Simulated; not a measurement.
Species: Es. Configuration: [Hg] 5f11 6p5.5 7s2 6d0.5 (fractional occupations, a model configuration). Method: Dirac Kohn-Sham, SOGGA, spin-unpolarised, spherical densities, finite nucleus; open shells fill j = l - 1/2 first; Fermi nuclear charge, rms radius 5.85 fm (estimated from 0.836 A^(1/3) + 0.57 fm); computed with a radial shooting solver on a logarithmic mesh with Libxc functionals.

Normalised radial functions P(r) = r R(r) (large component), r in bohr:

```
   r/bohr * 5f5/2 (the largest magnitude, 0.999, reaches the edge; | marks zero)
 0.001583                             *
 0.002198                             *
 0.003027                             *
 0.004202                             *
 0.005833                             *
 0.008033                             *
  0.01115                             *
  0.01536                             *
  0.02132                             *
  0.02959                             *
  0.04075                             |*
  0.05657                             | *
  0.07791                             |   *
   0.1082                             |       *
   0.1501                             |           *
   0.2068                             |             *
    0.287                             |         *
   0.3953                          *  |
   0.5487           *                 |
   0.7617  *                          |
    1.049    *                        |
    1.456           *                 |
    2.005                   *         |
    2.784                        *    |
    3.864                           * |
    5.322                            *|
    7.387                             *
    10.17                             *
    14.12                             *
```

5f5/2: eigenvalue -6.609 eV, 1 radial node at r = 0.374 bohr, <r> = 1.13 bohr, 90 % of the charge inside 1.83 bohr.

Cost: the run behind this took 0.25 s (wall time) on one thread (processor not recorded).
